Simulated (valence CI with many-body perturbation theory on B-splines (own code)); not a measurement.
**Forbidden lines of Lv35+**

Calculated by configuration interaction combined with many-body perturbation theory (CI+MBPT): three valence electrons over a frozen Dirac-Fock core [Xe] 4f14 5d10, a basis of 8 s, 8 p, 9 d, 9 f, 6 g, 3 h, 2 i functions for each j, with the one-electron correlation potential Σ1, the two-electron term Σ2, the three-electron term Σ3, Breit, model QED; selected CI, second order for the rest (own B-spline code, finite nucleus).

No measured spectrum was set against this ion. As an estimate, large intervals hold to a few tenths of a per cent, small ones and those within an open d or f shell to about a per cent. The start configuration was taken from a lighter ion of the sequence.

Lines 51 to 100 of 120 in falling wavelength, among levels below 437250 cm⁻¹, chosen from the decays that carry over 1 % of a level's rate. Wavelengths and rates use the calculated energies. Weak lines are less certain than strong ones. Lines between different terms over intervals too small for the method are left out, as are lines whose strength nearly cancels.

Levels are named by their leading jj configuration (3d3/2^4 stands for four electrons in 3d with j = 3/2), which in mixed levels can hold well under half, so a name can repeat and another be missing. Letters in brackets count levels of one name in rising energy.

```
λ vac (nm)                       Upper                       Lower  Type   A (s⁻¹)  Branch %
     118.1   (5f5/2^2 5f7/2) J=5/2 [b]             (5f5/2^3) J=5/2    M1  6.23e+03      57.3
     117.0   (5f5/2^2 5f7/2) J=3/2 [b]             (5f5/2^3) J=5/2    M1  3.57e+03      92.6
     115.4  (5f5/2 5f7/2^2) J=11/2 [b]  (5f5/2^2 5f7/2) J=11/2 [b]    M1  7.07e+03      63.4
     114.3       (5f5/2 5f7/2^2) J=1/2   (5f5/2^2 5f7/2) J=3/2 [b]    M1  1.09e+04      81.2
     114.1       (5f5/2 5f7/2^2) J=1/2       (5f5/2^2 5f7/2) J=1/2    M1  1.38e+03      10.3
     112.4   (5f5/2 5f7/2^2) J=7/2 [a]   (5f5/2^2 5f7/2) J=7/2 [a]    M1  4.27e+03      22.0
     112.0   (5f5/2 5f7/2^2) J=5/2 [a]   (5f5/2^2 5f7/2) J=7/2 [b]    M1  2.27e+03      16.3
     111.5      (5f5/2 5f7/2^2) J=15/2      (5f5/2^2 5f7/2) J=13/2    M1  6.95e+03      55.4
     111.4  (5f5/2 5f7/2^2) J=13/2 [b]  (5f5/2^2 5f7/2) J=11/2 [b]    M1  3.25e+03      41.6
     111.4   (5f5/2 5f7/2^2) J=9/2 [b]   (5f5/2^2 5f7/2) J=7/2 [b]    M1  1.37e+04      69.3
     110.8  (5f5/2 5f7/2^2) J=11/2 [a]      (5f5/2^2 5f7/2) J=13/2    M1  9.29e+02       6.8
     109.2   (5f5/2 5f7/2^2) J=7/2 [a]   (5f5/2^2 5f7/2) J=5/2 [a]    M1  1.25e+04      64.7
     108.7   (5f5/2 5f7/2^2) J=5/2 [c]   (5f5/2 5f7/2^2) J=3/2 [a]    M1  2.78e+02       1.5
     106.4   (5f5/2 5f7/2^2) J=3/2 [a]   (5f5/2^2 5f7/2) J=3/2 [a]    M1  1.75e+04      80.3
     105.6   (5f5/2 5f7/2^2) J=3/2 [a]   (5f5/2^2 5f7/2) J=5/2 [a]    M1  2.60e+03      11.9
     103.9   (5f5/2 5f7/2^2) J=3/2 [b]   (5f5/2^2 5f7/2) J=3/2 [b]    M1  5.76e+03      23.3
     103.8   (5f5/2 5f7/2^2) J=9/2 [a]   (5f5/2^2 5f7/2) J=9/2 [a]    M1  1.53e+04      65.2
     103.8   (5f5/2 5f7/2^2) J=3/2 [b]       (5f5/2^2 5f7/2) J=1/2    M1  1.15e+04      46.6
     103.3  (5f5/2 5f7/2^2) J=13/2 [a]  (5f5/2^2 5f7/2) J=11/2 [a]    M1  2.56e+04      91.6
     103.1   (5f5/2 5f7/2^2) J=3/2 [b]   (5f5/2^2 5f7/2) J=5/2 [b]    M1  3.28e+03      13.3
     100.3   (5f5/2^2 5f7/2) J=9/2 [a]             (5f5/2^3) J=9/2    M1  1.05e+04      99.6
     99.58  (5f5/2 5f7/2^2) J=13/2 [b]      (5f5/2^2 5f7/2) J=15/2    M1  1.09e+03      14.0
     98.42   (5f5/2 5f7/2^2) J=5/2 [b]   (5f5/2^2 5f7/2) J=3/2 [b]    M1  5.42e+03      17.9
     98.16   (5f5/2 5f7/2^2) J=7/2 [a]   (5f5/2^2 5f7/2) J=9/2 [a]    M1  3.17e+02       1.6
     98.12  (5f5/2 5f7/2^2) J=11/2 [a]   (5f5/2^2 5f7/2) J=9/2 [a]    M1  8.78e+03      64.2
     98.05             (5f7/2^3) J=9/2   (5f5/2 5f7/2^2) J=9/2 [a]    M1  1.18e+04      40.0
     98.04   (5f5/2 5f7/2^2) J=5/2 [a]   (5f5/2^2 5f7/2) J=7/2 [a]    M1  3.62e+03      26.0
     97.66   (5f5/2 5f7/2^2) J=5/2 [b]   (5f5/2^2 5f7/2) J=5/2 [b]    M1  1.19e+04      39.4
     97.58   (5f5/2 5f7/2^2) J=9/2 [b]   (5f5/2^2 5f7/2) J=7/2 [a]    M1  1.85e+03       9.4
     96.21   (5f5/2 5f7/2^2) J=5/2 [a]   (5f5/2^2 5f7/2) J=3/2 [a]    M1  4.76e+03      34.2
     95.81            (5f7/2^3) J=15/2  (5f5/2 5f7/2^2) J=13/2 [a]    M1  2.07e+04      72.2
     95.74   (5f5/2^2 5f7/2) J=5/2 [b]             (5f5/2^3) J=3/2    M1  4.57e+03      42.1
     95.59   (5f5/2 5f7/2^2) J=5/2 [a]   (5f5/2^2 5f7/2) J=5/2 [a]    M1  1.61e+03      11.6
     95.38      (5f5/2 5f7/2^2) J=17/2      (5f5/2^2 5f7/2) J=15/2    M1  7.01e+03      98.0
     95.15       (5f5/2^2 5f7/2) J=1/2             (5f5/2^3) J=3/2    M1  8.07e+03      98.8
     95.02   (5f5/2^2 5f7/2) J=3/2 [b]             (5f5/2^3) J=3/2    M1  1.35e+02       3.5
     94.22   (5f5/2 5f7/2^2) J=5/2 [c]   (5f5/2^2 5f7/2) J=7/2 [c]    M1  9.51e+03      50.3
     92.84   (5f5/2 5f7/2^2) J=9/2 [c]   (5f5/2^2 5f7/2) J=9/2 [b]    M1  3.07e+03      31.1
     90.43   (5f5/2 5f7/2^2) J=5/2 [b]   (5f5/2^2 5f7/2) J=7/2 [b]    M1  4.65e+03      15.4
     90.02       (5f5/2 5f7/2^2) J=1/2   (5f5/2^2 5f7/2) J=3/2 [a]    M1  1.02e+03       7.6
     89.87   (5f5/2 5f7/2^2) J=7/2 [b]   (5f5/2^2 5f7/2) J=5/2 [b]    M1  1.05e+04      71.8
     89.28  (5f5/2 5f7/2^2) J=11/2 [b]      (5f5/2^2 5f7/2) J=13/2    M1  1.17e+03      10.5
     89.16   (5f5/2 5f7/2^2) J=9/2 [a]  (5f5/2^2 5f7/2) J=11/2 [a]    M1  2.57e+03      11.0
     88.79   (5f5/2^2 5f7/2) J=7/2 [a]             (5f5/2^3) J=9/2    M1  2.55e+03      87.2
     86.85  (5f5/2 5f7/2^2) J=13/2 [b]      (5f5/2^2 5f7/2) J=13/2    M1  3.24e+03      41.4
     85.16   (5f5/2 5f7/2^2) J=7/2 [c]   (5f5/2^2 5f7/2) J=9/2 [b]    M1  6.81e+03      36.3
     84.92  (5f5/2 5f7/2^2) J=11/2 [a]  (5f5/2^2 5f7/2) J=11/2 [a]    M1  3.09e+03      22.6
     84.44   (5f5/2 5f7/2^2) J=9/2 [c]  (5f5/2^2 5f7/2) J=11/2 [b]    M1  4.13e+03      41.9
     83.72   (5f5/2 5f7/2^2) J=7/2 [b]   (5f5/2^2 5f7/2) J=7/2 [b]    M1  1.04e+03       7.1
     82.98   (5f5/2 5f7/2^2) J=3/2 [b]   (5f5/2^2 5f7/2) J=5/2 [a]    M1  3.95e+03      16.0
```

Run time: the calculation behind this took 2.7 min of wall time on one thread of Arm Neoverse V1. The host was shared with other jobs, which can slow a run.
